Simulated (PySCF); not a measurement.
# Computed NMR parameters against published values

Atom-mapped SMILES (the numbers label the heavy atoms): `[cH:1]1[cH:2][cH:3][c:4]([CH2:5][c:6]2[cH:7][cH:8][cH:9][n:10][cH:11]2)[cH:12][cH:13]1`. Each H is labelled by its parent atom.

Published estimates (parent shift plus substituent increments) and measurements: δ ¹H H(C11) 8.51; H(C9) 8.45; H(C7) 7.44; H(C8) 7.21 ppm (estimated from measurements, as parent shift plus tabulated substituent increment; solution, not stated per compound (mostly CDCl3 or CCl4); Pretsch, Buehlmann, Badertscher, Structure Determination of Organic Compounds, 4th ed. (2009)).

[PySCF: GIAO B97-2/pcSseg-1 shieldings; PBE0-D3(BJ)/def2-SVP geometry; non-relativistic; in vacuum; rapidly exchanging positions averaged; one conformer]

Task: How close does the calculation come?

Result: 
Reference values: estimated from measurements, as parent shift plus tabulated substituent increment (solution, not stated per compound (mostly CDCl3 or CCl4); Pretsch, Buehlmann, Badertscher, Structure Determination of Organic Compounds, 4th ed. (2009)).
```json
{"atoms": "H(C11)", "quantity": "δ ¹H", "reference": "8.51", "computed": "8.66"}
{"atoms": "H(C9)", "quantity": "δ ¹H", "reference": "8.45", "computed": "8.55"}
{"atoms": "H(C7)", "quantity": "δ ¹H", "reference": "7.44", "computed": "7.30"}
{"atoms": "H(C8)", "quantity": "δ ¹H", "reference": "7.21", "computed": "7.01"}
```

Computed shifts are σ(ref) − σ with the named reference compound (TMS for H and C) calculated as an isolated molecule at the same level.

Task: How far are the unscaled ¹H shifts from the references?

Result: Mean signed difference -0.02 ppm, mean absolute 0.15 ppm over 4 comparisons; the largest is -0.20 ppm at H(C8) (hydrogen on an aromatic CH).

The B97-2/pcSseg-1 NMR shielding run behind this (24 atoms in its input) took 61 s of wall time on 2 threads of Intel Xeon Platinum 8259CL, with a peak memory of 2.4 GiB. The host was shared, so the time is rough.
